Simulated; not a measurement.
Program: an electronic-structure code.

The input (input.yaml):

```yaml
crystal:
  periodic: [false, false, false]
  atoms:
    - { symbol: Si, position_ang: [-0.028043, 0.027135, 0.021768] }
    - { symbol: H, position_ang: [-0.838318, -0.735214, 0.971803] }
    - { symbol: H, position_ang: [1.304508, 0.315755, 0.552041] }
    - { symbol: "N", position_ang: [-0.837882, 1.598399, -0.180271] }
    - { symbol: C, position_ang: [-2.278903, 1.539868, -0.592813] }
    - { symbol: H, position_ang: [-2.814619, 0.80824, 0.047061] }
    - { symbol: H, position_ang: [-2.749133, 2.537409, -0.44865] }
    - { symbol: H, position_ang: [-2.440983, 1.249666, -1.661714] }
    - { symbol: C, position_ang: [-0.102903, 2.608185, -1.01091] }
    - { symbol: H, position_ang: [-0.110444, 2.394506, -2.10963] }
    - { symbol: H, position_ang: [-0.559984, 3.61207, -0.868674] }
    - { symbol: H, position_ang: [0.954503, 2.658172, -0.677603] }
    - { symbol: F, position_ang: [0.119802, -0.836391, -1.382507] }
basis:
  gaussian: { orbitals: STO-3G }
hamiltonian:
  xc: pbe
  dispersion: d4
md:
  timestep: 0.25
  n_steps: 25
  ensemble: nve
  temperature: 400.0
  initial_velocities: maxwell_boltzmann
  seed: 629143
  friction: 0.005
  temperature_schedule: [{ n_steps: 10, end_temperature: 100.0 }]
```

Launched with:

```bash
$ dft run input.yaml --threads 1 --pin off --max-ram 2048MiB --backend cpu --events-out ev --progress --plain --runs-dir out
```

Task: What happens when this is run?

Result: The program refused the input.

```
Error: invalid value for `md.friction`: only applies to ensemble: nvt_langevin or npt_langevin — drop it or switch ensemble
```

Cost: the PBE-D4/STO-3G dynamics run behind this (13 atoms in its input) lasted 0.04 s of wall time on one thread of Arm Neoverse N1. The host was shared, and the program was a development build.
